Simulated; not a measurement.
Reaction (substitution at a C–N bond): `NC#C[SiH3]` + H₂S → `[SiH3]C#CS` + NH₃

Calculated with an electronic-structure code (gas phase, PBE0-D4/def2-TZVP geometries, no zero-point term in ΔE). CBS: MP2 limit from def2 TZ/QZ plus the TZ coupled-cluster correction, frozen cores. This one scheme is used for every species. DFT in def2-TZVPP. Each species was taken in one conformer, which may not be the lowest.

```json
{"species": "`NC#C[SiH3]`", "ωB97X-V energy (Eh)": "-423.37100"}
{"species": "H₂S", "ωB97X-V energy (Eh)": "-399.34253"}
{"species": "`[SiH3]C#CS`", "ωB97X-V energy (Eh)": "-766.15290"}
{"species": "NH₃", "ωB97X-V energy (Eh)": "-56.56247"}
```

Q: Work out ΔE.

A: ΔE = (-766.15290) + (-56.56247) − (-423.37100) − (-399.34253) = -0.00184 Eh = -4.8 kJ/mol. CCSD(T)/CBS gives -15.8 kJ/mol.

Largest T1 diagnostic among the species: 0.013.

At CCSD(T), def2-SVP lies +18.7 kJ/mol from the extrapolated value and def2-TZVPP +2.2 kJ/mol. In def2-TZVPP, CCSD(T) changes the Hartree–Fock value by −16.0 kJ/mol (the triples alone add −3.4 kJ/mol) and MP2 changes it by −21.6 kJ/mol.

Wall-clock times of runs on species here (3 to 9 atoms): CCSD(T)/def2-SVP single point (4 runs), 0.15 to 2.8 s each; PBE0-D4/def2-TZVP vibrational analysis (4 runs), 2.9 s to 2 min each. They ran on 2 to 4 threads of AMD EPYC 7R13 or Arm Neoverse V1 (where recorded). Some hosts were shared with other jobs. The program was a development build.
